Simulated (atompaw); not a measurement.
## What one change does to a pseudopotential (curium, PAW (atompaw))

Cm (Z = 96), PAW, made with atompaw 4.2.0.5 (PBE, scalar-relativistic). Core [Xe] 4f14 5d10, reference 5f7 6s2 6p6 6d0 7s0 7p0 (charge +3). Waves: 6s (bound): rc 2.30 bohr; 7s (bound, empty): rc 2.00 bohr; 6p (bound): rc 2.00 bohr; 7p (bound, empty): rc 2.30 bohr; 6d (bound, empty): rc 2.30 bohr; 6d channel at -0.7 Ry: rc 2.30 bohr; 5f (bound): rc 0.95 bohr; 5f channel at 2.55 Ry: rc 0.95 bohr. Local part: ultrasoft scheme with l = 4 at 0 Ry, radius 2.15 bohr. Core correction: smooth core density matched at 2.00 bohr. Augmentation charge: besselshape compensation charge, radius 2.20 bohr; PAW radius 2.30 bohr; waves and projectors: custom rrkj vanderbiltortho.

Change: all radii scaled by about 0.92 (s 2.10, p 1.84, d 2.10, f 0.88 bohr); local potential ultrasoft scheme with l = 4 at 0 Ry, radius 1.98 bohr; augmentation besselshape compensation charge, radius 2.02 bohr; PAW radius 2.10 bohr; waves and projectors: custom rrkj vanderbiltortho; core correction smooth core density matched at 1.84 bohr.

Cutoffs: the cutoffs (Ry, on a coarse ladder) from which the occupation-weighted sum of valence levels, in a spherical-Bessel basis at the reference potential, stays within 10 and 1 mRy of its value at 400 Ry; they do not see the model core or the augmentation charge, which bear on the density cutoff.

Question: What does the change do?

Answer: The potential gets harder (160 Ry and 260 Ry → 180 Ry and 300 Ry); neither file shows a bound ghost. A smaller radius makes the pseudo-wave follow the all-electron one further in, where it bends more sharply, so more plane waves are needed.

```csv
quantity,base,changed
"cutoff, loose",160 Ry,180 Ry
"cutoff, tight",260 Ry,300 Ry
loose cutoff by channel (10 mRy a level),"s 10 Ry, p 15 Ry, f 140 Ry","s 10 Ry, p 15 Ry, f 160 Ry"
bound ghosts,none,none
lowest overlap eigenvalue by channel,"s 0.21, p 0.21, d 0.79, f 0.97","s 0.24, p 0.03, d 0.73, f 0.99"
```

 The cutoffs see the waves, projectors and local potential, not the compensation charge or the core.

Two timed runs behind this needed 11 s of wall time each, on one thread (processor not recorded).
